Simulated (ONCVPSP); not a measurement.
## How hard is this manganese (Mn) ONCV potential?

Mn (Z = 25), optimised norm-conserving Vanderbilt (ONCV), made with ONCVPSP 4.0.1 (PBEsol, scalar-relativistic). Core [Ne], reference 3s2 3p6 3d4 (charge +3). Waves: 3s: rc 0.95 bohr, ncon 4, nbas 8, qcut 6.3 1/bohr, 1 projector; 3p: rc 0.90 bohr, ncon 3, nbas 7, qcut 10.8 1/bohr, 2 projectors, debl 0.5 Ha; 3d: rc 1.90 bohr, ncon 4, nbas 8, qcut 6.8 1/bohr, 3 projectors, debl 1 Ha. Local part: polynomial inside 0.75 bohr (lpopt 3, dvloc0 1 Ha). Core correction: Teter function, fcfact 2.5, rcfact 1.65.

In the p channel the program set the typed energies aside and used -3.313, 0.250 Ha. In the d channel the program set the typed energies aside and used -1.513, 0.250, 1.250 Ha.

Question: For each optimised wave give the share of its norm inside rc, the residual kinetic energy above qcut (Ha) and the cutoffs (Ha) for errors of 10, 1, 0.1 and 0.01 mHa per electron.

Answer:

| wave | norm inside rc | residual KE | 10 mHa | 1 mHa | 0.1 mHa | 0.01 mHa |
| --- | --- | --- | --- | --- | --- | --- |
| 3s | 0.678 | 4.5e-02 | 86.0 | 183.8 | 214.8 | 337.7 |
| 3p | 0.568 | 8.1e-05 | 21.8 | 36.1 | 56.7 | 202.8 |
| p projector 2 | 0.022 | 1.0e-05 | 16.3 | 23.1 | 38.2 | 58.4 |
| 3d | 0.930 | 7.9e-04 | 19.2 | 23.3 | 61.2 | 81.0 |
| d projector 2 | 0.089 | 1.7e-03 | 19.4 | 24.6 | 74.9 | 87.6 |
| d projector 3 | 0.093 | 4.0e-03 | 21.2 | 26.6 | 55.4 | 106.0 |

The occupied waves need 184 Ha and 215 Ha for 1 and 0.1 mHa. Its largest configuration-test error is +569 meV.

The ONCVPSP run behind this took 5.2 s on one thread (processor not recorded).
